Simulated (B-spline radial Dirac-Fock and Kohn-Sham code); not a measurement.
**Binding energies of Rf²⁸⁺**

System: rutherfordium as Rf²⁸⁺, 1s2 2s2 2p6 3s2 3p6 3d10 4s2 4p6 4d10 4f14 5s2 5p6 5d8 (predicted ground configuration); nuclear rms radius 5.9532 fm (A = 267).

The run's input, task.json:

```json
{"items": [{
  "Z": 104,
  "q": 28,
  "cfg": [[1, 0, 2], [2, 0, 2], [2, 1, 6], [3, 0, 2], [3, 1, 6], [3, 2, 10], [4, 0, 2], [4, 1, 6], [4, 2, 10], [4, 3, 14], [5, 0, 2], [5, 1, 6], [5, 2, 8]],
  "A": 267,
  "rrms": 5.9532,
  "do": ["binding"]
}]}
```

Run with: `python xray_run.py task.json out`

Model: ΔSCF Dirac-Fock with Breit, self-energy and vacuum polarisation, finite nucleus, configuration average. Program: a B-spline atomic structure program. Electron correlation is not included. Energies are counted from the vacuum level. Subshells whose hole state is unreliable or did not converge are left out.

All terms are in eV, carry their sign (relaxation lowers the binding energy) and add up to the binding energy; ⟨r⟩ is the mean radius of the orbital in the initial state.

```tsv
subshell	−ε (Koopmans)	relaxation	Gaunt	retardation	self-energy	vacuum polarisation	binding energy	⟨r⟩ (bohr)
1s	158848.0	-104.55	-825.51	80.51	-574.88	175.09	157598.7	0.011
2s	32005.4	-56.83	-108.55	8.98	-103.16	31.11	31776.9	0.046
2p1/2	31012.2	-63.83	-180.26	14.95	-16.56	5.82	30772.3	0.037
2p3/2	23815.1	-54.58	-105.40	27.02	-9.58	-0.84	23671.7	0.049
3s	9055.2	-27.66	-23.15	2.07	-24.20	7.45	8989.7	0.121
3p1/2	8596.8	-29.61	-37.46	2.44	-4.57	1.56	8529.2	0.113
3p3/2	6870.4	-24.80	-21.44	5.76	-2.72	-0.27	6826.9	0.134
4s	3065.6	-8.99	-6.08	0.57	-6.80	2.11	3046.4	0.260
4p1/2	2849.2	-9.31	-9.74	0.62	-1.17	0.43	2830.0	0.257
4p3/2	2362.7	-7.18	-5.13	1.53	-0.68	-0.09	2351.1	0.295
4f5/2	1497.2	-8.36	-0.61	-0.06	0.40	-0.07	1488.5	0.278
4f7/2	1473.1	-8.04	-0.04	-0.04	0.31	-0.07	1465.3	0.283
5s	1278.9	-1.55	-1.84	0.18	-2.03	0.63	1274.3	0.512
5p1/2	1180.9	-1.54	-2.80	0.18	-0.33	0.13	1176.5	0.521
5p3/2	1036.5	-1.10	-1.48	0.47	-0.19	-0.03	1034.2	0.584
5d	873.4	-0.97	-0.67	0.11	0.09	-0.03	871.9	0.626
```

For the deepest level, K (1s), the Breit terms make up -0.473 % of the binding energy, QED -0.254 % and orbital relaxation -0.066 %.

Going to the tabulated ground configuration of the next ion removes an electron from O4,5 (5d), computed at 871.9 eV. NIST lists 860 ± 4 eV as the ionisation energy of this species (theoretical), -11.93 eV from the computed value. Where a p, d or f shell is open in either ion the computed value averages over both j values and all terms, while the table refers to the lowest levels; that difference holds spin-orbit splitting (largest in heavy or highly charged ions), term energies where several electrons share open shells, and correlation, and it can reach 10 % or more.
